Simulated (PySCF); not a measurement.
H3Cl3GaN, triplet, at the geometry of the source list (a higher spin typed on purpose: for a closed-shell molecule this is an excited state); M062X/STO-3G (PySCF).

The PySCF input:
```python
from pyscf import gto, scf, dft

mol = gto.M(
    atom='''
Ga   -0.05630000    0.79050000    0.85770000
Cl    1.99400000    1.23270000    0.96550000
Cl   -0.88350000   -0.45510000    2.33240000
Cl   -1.31960000    2.16210000   -0.10850000
N     0.05360000   -0.75350000   -0.81750000
H    -0.63240000   -0.54040000   -1.53910000
H    -0.13650000   -1.68460000   -0.45200000
H     0.98070000   -0.75170000   -1.23850000
''',
    basis='sto-3g',
    spin=2,
    verbose=4,
)

mf = dft.UKS(mol)
mf.xc = 'm062x'
mf.kernel()
```

**Question.** Write the output that PySCF gives for this input, abridged.

**Answer.** 
```
PySCF version 2.14.0

[INPUT] verbose = 4
[INPUT] num. atoms = 8
[INPUT] num. electrons = 92
[INPUT] charge = 0
[INPUT] spin (= nelec alpha-beta = 2S) = 2
[INPUT] symmetry False subgroup None
[INPUT] Mole.unit = angstrom
[INPUT] Symbol           X                Y                Z      unit          X                Y                Z       unit  Magmom
[INPUT]  1 Ga    -0.056300000000   0.790500000000   0.857700000000 AA   -0.106391580813   1.493828501469   1.620818097039 Bohr   0.0
[INPUT]  2 Cl     1.994000000000   1.232700000000   0.965500000000 AA    3.768113892383   2.329465393751   1.824530573268 Bohr   0.0
[INPUT]  3 Cl    -0.883500000000  -0.455100000000   2.332400000000 AA   -1.669573031053  -0.860014359290   4.407597212936 Bohr   0.0
[INPUT]  4 Cl    -1.319600000000   2.162100000000  -0.108500000000 AA   -2.493682593976   4.085776853922  -0.205035284515 Bohr   0.0
[INPUT]  5 N      0.053600000000  -0.753500000000  -0.817500000000 AA    0.101289320277  -1.423908634860  -1.544851106832 Bohr   0.0
[INPUT]  6 H     -0.632400000000  -0.540400000000  -1.539100000000 AA   -1.195062801175  -1.021207997715  -2.908477478318 Bohr   0.0
[INPUT]  7 H     -0.136500000000  -1.684600000000  -0.452000000000 AA   -0.257947616003  -3.183432629442  -0.854156208303 Bohr   0.0
[INPUT]  8 H      0.980700000000  -0.751700000000  -1.238500000000 AA    1.853254410361  -1.420507127836  -2.340425805274 Bohr   0.0

nuclear repulsion = 684.906301160591
number of shells = 29
number of NR pGTOs = 159
number of NR cGTOs = 53
basis = sto-3g
ecp = {}

******** <class 'pyscf.dft.uks.UKS'> ********
method = UKS
initial guess = minao
damping factor = 0
level_shift factor = 0
DIIS = <class 'pyscf.scf.diis.CDIIS'>
diis_start_cycle = 1
diis_space = 8
diis_damp = 0
SCF conv_tol = 1e-09
SCF conv_tol_grad = None
SCF max_cycles = 50
direct_scf = True
direct_scf_tol = 1e-13
number electrons alpha = 47  beta = 45
XC library pyscf.dft.libxc version 7.1.2
    S. Lehtola, C. Steigemann, M. J. T. Oliveira, and M. A. L. Marques,  SoftwareX 7, 1–5 (2018)
XC functionals = m062x
    Y. Zhao and D. G. Truhlar,  Theor. Chem. Acc. 120, 215 (2008)
    Y. Zhao and D. G. Truhlar,  Theor. Chem. Acc. 120, 215 (2008)
radial grids:
    Treutler-Ahlrichs [JCP 102, 346 (1995); DOI:10.1063/1.469408] (M4) radial grids

becke partition: Becke, JCP 88, 2547 (1988); DOI:10.1063/1.454033
pruning grids: <function nwchem_prune>
grids dens level: 3
symmetrized grids: False
atomic radii adjust function: <function treutler_atomic_radii_adjust>
small_rho_cutoff = 0
Set gradient conv threshold to 3.16228e-05
tot grids = 120872
init E= -3320.98148041168

cycle= 1 E= -3323.25838200955  delta_E= -2.28  |g|= 0.398  |ddm|=  3.1
cycle= 2 E= -3294.41813943103  delta_E= 28.8  |g|= 7.97  |ddm|= 7.69

cycle= 3 E= -3323.03414349809  delta_E= -28.6  |g|= 1.01  |ddm|= 6.93

cycle= 4 E= -3323.52816166943  delta_E= -0.494  |g|= 0.463  |ddm|=  1.2

cycle= 5 E= -3323.67213218019  delta_E= -0.144  |g|= 0.178  |ddm|= 0.898

cycle= 6 E= -3323.69582504256  delta_E= -0.0237  |g|= 0.0673  |ddm|= 0.444

cycle= 7 E= -3323.7000159972  delta_E= -0.00419  |g|= 0.0156  |ddm|= 0.282

cycle= 8 E= -3323.70084224616  delta_E= -0.000826  |g|= 0.00646  |ddm|= 0.189

cycle= 9 E= -3323.7011089424  delta_E= -0.000267  |g|= 0.00524  |ddm|= 0.0982

cycle= 10 E= -3323.70144369855  delta_E= -0.000335  |g|= 0.00362  |ddm|= 0.184

cycle= 11 E= -3323.70155237214  delta_E= -0.000109  |g|= 0.00348  |ddm|= 0.0731

cycle= 12 E= -3323.70158815403  delta_E= -3.58e-05  |g|= 0.0035  |ddm|= 0.0176

cycle= 13 E= -3323.70149720744  delta_E= 9.09e-05  |g|= 0.00328  |ddm|= 0.0219

cycle= 14 E= -3323.70109794287  delta_E= 0.000399  |g|= 0.00225  |ddm|= 0.124

cycle= 15 E= -3323.70097084995  delta_E= 0.000127  |g|= 0.00192  |ddm|= 0.0768

cycle= 16 E= -3323.70097091979  delta_E= -6.98e-08  |g|= 0.00186  |ddm|= 0.00389

cycle= 17 E= -3323.70097703251  delta_E= -6.11e-06  |g|= 0.00182  |ddm|= 0.0107

cycle= 18 E= -3323.70098590054  delta_E= -8.87e-06  |g|= 0.00179  |ddm|= 0.00745

cycle= 19 E= -3323.70098587682  delta_E= 2.37e-08  |g|= 0.00179  |ddm|= 0.00319

cycle= 20 E= -3323.70098626739  delta_E= -3.91e-07  |g|= 0.0018  |ddm|= 0.012

cycle= 21 E= -3323.70099249213  delta_E= -6.22e-06  |g|= 0.00177  |ddm|= 0.0211

cycle= 22 E= -3323.7010261388  delta_E= -3.36e-05  |g|= 0.00173  |ddm|= 0.0222

cycle= 23 E= -3323.70105818883  delta_E= -3.21e-05  |g|= 0.00172  |ddm|= 0.0148

cycle= 24 E= -3323.70108845967  delta_E= -3.03e-05  |g|= 0.00172  |ddm|= 0.0148

cycle= 25 E= -3323.70112895889  delta_E= -4.05e-05  |g|= 0.00172  |ddm|= 0.0178

cycle= 26 E= -3323.70113533569  delta_E= -6.38e-06  |g|= 0.00172  |ddm|= 0.00277

cycle= 27 E= -3323.7011175248  delta_E= 1.78e-05  |g|= 0.00171  |ddm|= 0.00836

cycle= 28 E= -3323.70109555891  delta_E= 2.2e-05  |g|= 0.00168  |ddm|= 0.0139

cycle= 29 E= -3323.70092310333  delta_E= 0.000172  |g|= 0.00161  |ddm|= 0.102
cycle= 30 E= -3323.70055700416  delta_E= 0.000366  |g|= 0.00302  |ddm|= 0.185
cycle= 31 E= -3323.70049432488  delta_E= 6.27e-05  |g|= 0.00403  |ddm|= 0.032
cycle= 32 E= -3323.70061093154  delta_E= -0.000117  |g|= 0.00343  |ddm|= 0.055

cycle= 33 E= -3323.70104936957  delta_E= -0.000438  |g|= 0.00199  |ddm|= 0.218

cycle= 34 E= -3323.70105435912  delta_E= -4.99e-06  |g|= 0.00198  |ddm|= 0.00259

cycle= 35 E= -3323.70110321377  delta_E= -4.89e-05  |g|= 0.00197  |ddm|= 0.0308

cycle= 36 E= -3323.70098030143  delta_E= 0.000123  |g|= 0.00185  |ddm|= 0.0635
cycle= 37 E= -3323.70065001138  delta_E= 0.00033  |g|= 0.00339  |ddm|= 0.171
cycle= 38 E= -3323.70069559975  delta_E= -4.56e-05  |g|= 0.00361  |ddm|= 0.0363
cycle= 39 E= -3323.70073502991  delta_E= -3.94e-05  |g|= 0.0035  |ddm|= 0.0217
cycle= 40 E= -3323.70078730941  delta_E= -5.23e-05  |g|= 0.00328  |ddm|= 0.033
cycle= 41 E= -3323.70079291302  delta_E= -5.6e-06  |g|= 0.00324  |ddm|= 0.00509
cycle= 42 E= -3323.70079798404  delta_E= -5.07e-06  |g|= 0.00317  |ddm|= 0.00363
cycle= 43 E= -3323.70089178349  delta_E= -9.38e-05  |g|= 0.0029  |ddm|= 0.0564
cycle= 44 E= -3323.70117053868  delta_E= -0.000279  |g|= 0.00245  |ddm|= 0.136
cycle= 45 E= -3323.70092431923  delta_E= 0.000246  |g|= 0.00258  |ddm|= 0.122
cycle= 46 E= -3323.7011453695  delta_E= -0.000221  |g|= 0.00298  |ddm|= 0.117
cycle= 47 E= -3323.70069583806  delta_E= 0.00045  |g|= 0.00308  |ddm|= 0.233
cycle= 48 E= -3323.7007795756  delta_E= -8.37e-05  |g|= 0.00383  |ddm|= 0.0534
cycle= 49 E= -3323.70079373978  delta_E= -1.42e-05  |g|= 0.00346  |ddm|= 0.0181
cycle= 50 E= -3323.7008476487  delta_E= -5.39e-05  |g|= 0.00371  |ddm|= 0.0369
SCF not converged.
SCF energy = -3323.7008476487 after 50 cycles  <S^2> = 2.0015293  2S+1 = 3.0010193
```

Convergence was not reached.
